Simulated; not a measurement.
One start relaxed at several levels (unnamed code in def2-TZVP; correlated levels with the program's default frozen cores; r2SCANh unrestricted, CAM-B3LYP unrestricted, MP2 restricted, CCSD(T) restricted): [HSiO]+ (H bound to Si; the lower-lying Si–O–H isomer is not treated here), multiplicity 1.

```xyz
3

O      1.4497    -0.0606     0.0292
Si    -0.0143     0.0214    -0.0165
H     -1.4354     0.0392    -0.0127
```
Charge +1, spin multiplicity 1.

MP2 started from a stationary point reached with r2SCANh/def2-TZVP; CCSD(T) started from a stationary point reached with r2SCANh/def2-TZVP. Bonds are judged by distance (1.2 times the sum of covalent radii, 1.32 for bridging hydrogen, 1.5 where pieces are held stiffly; atoms across a flat four-ring of two O, N, S or halogen bridges, and doubly bridged s-block atoms, are not joined).

| level | first stationary point | lowering from it (kcal/mol) | final structure | point group | O–Si bonds (Å) | Si–H bonds (Å) | lowest mode (cm⁻¹) | rough cost (core-s, shared machine) |
|---|---|---|---|---|---|---|---|---|
| r2SCANh | minimum | 0.0 | same bonds | C∞v | 1.486 | 1.482 | 444 | 30 |
| CAM-B3LYP | minimum | 0.0 | same bonds | C∞v | 1.479 | 1.477 | 455 | 30 |
| MP2 | minimum | 0.0 | same bonds | C∞v | 1.510 | 1.475 | 426 | 20 (from a pre-relaxed start) |
| CCSD(T) | minimum | 0.0 | same bonds | C∞v | 1.501 | 1.482 | 410 | 100 (from a pre-relaxed start) |

No other multiplicity that converged ends lower.
r2SCANh, CAM-B3LYP: At the end point <S²> = 0.00.
CCSD(T): The T1 diagnostic is 0.032, a warning sign for a single-reference method.
